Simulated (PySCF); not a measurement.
A species of formula C8H13PS has this rotational fingerprint, computed with PBE0/pcSseg-1 in PySCF (dipole) on a GFN2-xTB geometry, gas phase:

* Rotational constants: A = 2495, B = 485.1, C = 439.7 MHz
* Dipole components: |μa| = 0.06 D, |μb| = 0.56 D, |μc| = 1.32 D
* Inertial defect: -95.20 u·Å²
* κ: -0.96

Question: Which structure is it? (One computed conformer of each.)
A. `[CH3:1][CH:2]([CH3:3])[CH2:4][PH:5][c:6]1[cH:7][cH:8][cH:9][s:10]1` with C1–C2–C4–P5 67°, C2–C4–P5–C6 -178°, C4–P5–C6–C7 -116°
B. `[CH:1]#[C:2][CH2:3][P@@:4]1(=[S:5])[CH2:6][CH2:7][CH2:8][C@@H:9]1[CH3:10]` with C2–C3–P4–S5 72°, C3–P4–C6–C7 95°, P4–C6–C7–C8 37°, C6–C7–C8–C9 -53°, C7–C8–C9–C10 162°
C. `[CH3:1][C:2]([CH3:3])([CH3:4])[PH:5][c:6]1[cH:7][cH:8][cH:9][s:10]1` with C2–P5–C6–C7 -92°
D. `[CH:1]#[C:2][CH2:3][P:4]1(=[CH2:5])[CH2:6][CH2:7][S:8][CH2:9][CH2:10]1` with C2–C3–P4–C5 -60°, C3–P4–C6–C7 -162°, P4–C6–C7–S8 68°, C6–C7–S8–C9 -67°, C7–S8–C9–C10 67°
E. `[CH:1]#[C:2][CH2:3][P@@H:4](=[S:5])[CH:6]1[CH2:7][CH2:8][CH2:9][CH2:10]1` with C2–C3–P4–S5 178°, C3–P4–C6–C7 -73°, P4–C6–C7–C8 -130°, C6–C7–C8–C9 34°, C7–C8–C9–C10 -43°, C8–C9–C10–C6 35°
F. `[CH3:1][S:2][CH2:3][P:4]1[CH:5]=[CH:6][CH:7]([CH3:8])[CH:9]=[CH:10]1` with C1–S2–C3–P4 176°, S2–C3–P4–C5 171°, C3–P4–C5–C6 -134°, C5–C6–C7–C8 -82°, C6–C7–C9–C10 -39°, C3–P4–C10–C9 132°

Answer: A. It is CC(C)CPc1cccs1, a near-prolate asymmetric top, point group C1. The candidates at the same level (rigid rotor, commonest isotopes):

```csv
SMILES,A (MHz),B (MHz),C (MHz),μa (D),μb (D),μc (D),Δ (u·Å²),point group,rotor
C#CC[P@@]1(=S)CCC[C@@H]1C,1200,836.8,770.9,2.14,3.70,1.81,-369.57,C1,asymmetric top
C#CCP1(=C)CCSCC1,1917,633.7,586.9,1.25,0.36,1.64,-200.16,C1,near-prolate asymmetric top
CC(C)CPc1cccs1,2495,485.1,439.7,0.06,0.56,1.32,-95.20,C1,near-prolate asymmetric top
CC(C)(C)Pc1cccs1,1979,624.3,591.4,0.02,0.20,1.34,-210.33,C1,near-prolate asymmetric top
C#CC[P@@H](=S)C1CCCC1,1251,779.5,565.3,1.12,3.68,0.57,-158.30,C1,asymmetric top
CSCP1C=CC(C)C=C1,2707,479.6,453.1,0.28,1.29,1.99,-125.11,C1,near-prolate asymmetric top
```

`C#CC[P@@H](=S)C1CCCC1` has B 61 % too high; `CC(C)(C)Pc1cccs1` has C 34 % too high; `C#CCP1(=C)CCSCC1` has C 33 % too high; `C#CC[P@@]1(=S)CCC[C@@H]1C` has C 75 % too high; `CSCP1C=CC(C)C=C1` has A 9 % too high. No structure here is proved a minimum.

Time and hardware: 6 timed runs behind this (PBE0/pcSseg-1 NMR shielding; inputs of 23 atoms) took 64 s to 2.2 min of wall time each (median 73 s), on one thread of Arm Neoverse V1 or Arm Neoverse V2 (where recorded). Some hosts were shared with other jobs.
